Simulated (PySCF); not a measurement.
# Correlation energy of Ac⁶¹⁺ (actinium, charge +61)

Starting occupation: [Ar] 3d10. Calculation: PySCF 2.14, in an even-tempered Gaussian basis (17 s from 6.8 bohr⁻², ratio 2.6; 15 p from 8.8 bohr⁻², ratio 2.6; 10 d from 8.8 bohr⁻², ratio 2.6; 5 f from 9 bohr⁻², ratio 2.8); X2C-1e with screened-nucleus spin-orbit coupling, Gaussian nucleus. Frozen: [Ar]; 10 electrons correlated; the 96 highest virtual spinors left out.

MP2 pair energies summed by pair of shells (mhartree):

```json
{"pair": "3d3/2-3d5/2", "energy": "-190.84", "share (%)": "49.6"}
{"pair": "3d5/2-3d5/2", "energy": "-135.36", "share (%)": "35.2"}
{"pair": "3d3/2-3d3/2", "energy": "-58.67", "share (%)": "15.2"}
```

Total MP2 correlation energy: -384.87 mhartree.

The virtual space was cut to 70 spinors, which keep -380.40 of the -384.87 mhartree of MP2 correlation.

```json
{"level": "CCSD", "correlation energy (mhartree)": "-377.59"}
{"level": "(T)", "correlation energy (mhartree)": "-0.10"}
{"level": "CCSD(T)", "correlation energy (mhartree)": "-377.69"}
```

Diagnostics: T1 = 3.2e-05, largest double amplitude 0.003.

Cost of the coupled-cluster step: about 90 core-seconds, for 10 occupied and 70 virtual spinors.

At this charge the one-electron X2C treatment keeps the bare 1/r₁₂, with no two-electron picture change or Breit term. The effect here is smaller than on the frozen 1s shell.
